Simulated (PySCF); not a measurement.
**Rf(92+): ionisation energy**

Rf(92+) [Ne] 3s2 → Rf(93+) [Ne] 3s1 [3s1/2^1, M_J = 1/2], as a difference of total energies. All numbers are calculated (PySCF 2.14, the two-component X2C-1e Hamiltonian, in an even-tempered Gaussian basis (17 s from 44 bohr⁻², ratio 2.4; 15 p from 57 bohr⁻², ratio 2.4; 4 d from 180 bohr⁻², ratio 2.6; 4 f from 270 bohr⁻², ratio 2.6)). Correlated levels: 1s2 frozen; the 50 highest virtual spinors dropped. "Screened" scales the spin-orbit matrix elements by Boettger's factors to mimic the two-electron term; Breit and QED terms are absent.

```json
{"method": "GHF (spin-free)", "ionisation energy (eV)": "16482.9"}
{"method": "GMP2 (spin-free)", "ionisation energy (eV)": "16485.8"}
{"method": "GHF (screened spin-orbit)", "ionisation energy (eV)": "16476.7"}
{"method": "GMP2 (screened spin-orbit)", "ionisation energy (eV)": "16480.9"}
```

Question: How much does correlation contribute at GMP2 (screened spin-orbit)?

Answer: 16480.9 − (16476.7) = 4.2 eV, measured against GHF (screened spin-orbit).

Breit and QED terms and the two-electron picture change are absent.

For comparison: 16400 ± 400 eV (theoretical estimate listed by NIST; NIST Atomic Spectra Database, ionization energies).
